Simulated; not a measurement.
Question: Coulomb parameter of the 4f shell of the praseodymium ion Pr3+ in the model configuration [Xe] 4f1 6s1, as a second difference U = [E(n + 1) + E(n - 1) - 2 E(n)] / (1)^2 with all orbitals relaxed. "Bare": the charge of the atom changes with n. "Screened": the 6s shell takes up the change at fixed total charge, which measures U(4f,4f) + U(6s,6s) - 2 U(4f,6s). Method: scalar-relativistic Kohn-Sham, BLYP, spin-unpolarised, spherical densities, point nucleus; computed with a radial shooting solver on a logarithmic mesh with Libxc functionals. Estimate both.

Answer: U(bare) = 19.010 eV, U(screened by 6s) = 8.326 eV, against the Slater integral F0(4f,4f) = 26.755 eV with frozen orbitals.

Run times: 5 timed runs behind this took 0.12 to 0.14 s of wall time each (median 0.13 s), on one thread (processor not recorded).
